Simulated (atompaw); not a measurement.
Building the PAW (atompaw) potential for Tc (Z = 43) (PBE, scalar-relativistic).

- Element: technetium
- Generator: atompaw 4.2.0.5
- Type: PAW
- Functional: PBE
- Relativity: scalar-relativistic
- Frozen core: [Kr]
- Valence charge: 7
- Reference configuration: 4d5.5 5s1.5 5p0
- Partial waves: 5s (bound): rc 3.00 bohr; 5s channel at -0.05 Ry: rc 2.55 bohr; 5p (bound, empty): rc 3.00 bohr; 5p channel at 0.5 Ry: rc 3.00 bohr; 4d (bound): rc 3.00 bohr; 4d channel at 0.3 Ry: rc 1.60 bohr
- Local potential: bessel scheme, radius 2.95 bohr
- Core correction: smooth core density matched at 1.55 bohr
- Augmentation charge: sinc compensation charge, radius 2.45 bohr; PAW radius 3.00 bohr; waves and projectors: custom rrkj gramschmidtortho

All-electron outer shells of the reference configuration (PBE, scalar-relativistic, ld1.x):

```json
{"shell": "4s", "level (eV)": "-71.79", "outermost node (bohr)": "0.50", "outermost maximum (bohr)": "0.95"}
{"shell": "4p", "level (eV)": "-43.83", "outermost node (bohr)": "0.51", "outermost maximum (bohr)": "1.03"}
{"shell": "4d", "level (eV)": "-5.52", "outermost node (bohr)": "0.50", "outermost maximum (bohr)": "1.29"}
{"shell": "5s", "level (eV)": "-4.59", "outermost node (bohr)": "1.28", "outermost maximum (bohr)": "2.79"}
{"shell": "5p", "level (eV)": "-1.18", "outermost node (bohr)": "1.46", "outermost maximum (bohr)": "3.86"}
```

Calculated quality:

```json
{
 "Cutoffs needed": "10 Ry and 12 Ry (the cutoffs (Ry, on a coarse ladder) from which the occupation-weighted sum of valence levels, in a spherical-Bessel basis at the reference potential, stays within 10 and 1 mRy of its value at 400 Ry)",
 "Ghost test": "no extra level below or beside the all-electron valence levels (s, p, d, f tested) (spherical-Bessel basis up to 400 Ry, 20 bohr box)",
 "Lowest eigenvalue of the overlap operator": "0.00 (s channel)",
 "Overlap eigenvalues printed by atompaw (projector basis)": "0.00668, 0.105, 0.911, 3.45, 6.74, 9.19",
 "Share of each valence orbital outside the PAW sphere": "5s 56 %, 5p 85 %, 4d 9 %"
}
```

Generation and tests took about 7.8 s on one core of a shared server CPU.
